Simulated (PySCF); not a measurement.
H₃AlCl₃N, charge -1, doublet, at the geometry of the source list (a state made from the parent by changing its charge; the spin is typed, not shown lowest) (in this run its highest filled SCF level lies above zero, so its values depend strongly on the basis, on diffuse functions most of all). Base run: PySCF with B3LYP/6-31G.

Input for PySCF:
```python
from pyscf import gto, scf, dft

mol = gto.Mole()
mol.atom = '''
    Al   -0.04960000    0.74120000    0.80280000
    Cl    1.94840000    1.19290000    0.93450000
    Cl   -0.86010000   -0.44240000    2.27100000
    Cl   -1.27960000    2.10790000   -0.10970000
    N     0.04790000   -0.71630000   -0.77580000
    H    -0.64000000   -0.51370000   -1.49750000
    H    -0.13590000   -1.65040000   -0.41690000
    H     0.96880000   -0.71920000   -1.20840000
'''
mol.basis = '6-31g'
mol.charge = -1
mol.spin = 1
mol.verbose = 4
mol.build()

mf = dft.UKS(mol)
mf.xc = 'b3lyp'
mf.kernel()
```

The base run was repeated with changes; each row names its change, and settings that it needs were set with it.

```csv
change,ΔE vs base (µEh),SCF cycles,<S^2>,outcome
base,0.0,10,0.751,converged
init_guess = vsap,0.0,13,0.751,converged
conv_tol = 1e-12,0.0,11,0.751,converged
conv_tol = 1e-11,0.0,11,0.751,converged
level_shift = 0.3 (with mf.max_cycle = 100),0.0,45,0.751,converged
diis = off; damp = 0.6 (with mf.diis_start_cycle = 200; with mf.max_cycle = 150),0.0,23,0.751,converged
damp = 0.5; diis_start_cycle = 5,0.0,11,0.751,converged
DIIS = ADIIS,0.0,16,0.751,converged
diis_space = 2,0.0,14,0.751,converged
init_guess = sap,0.0,13,0.751,converged
init_guess = mod_huckel,0.0,11,0.751,converged
level_shift = 1.0 (with mf.max_cycle = 100),-,100,-,not converged
diis = off (with mf.max_cycle = 100),-,100,-,not converged
```

Open shells are given as the SCF converged; they aren't shown to be the lowest states, and a large step between rows can be another state.
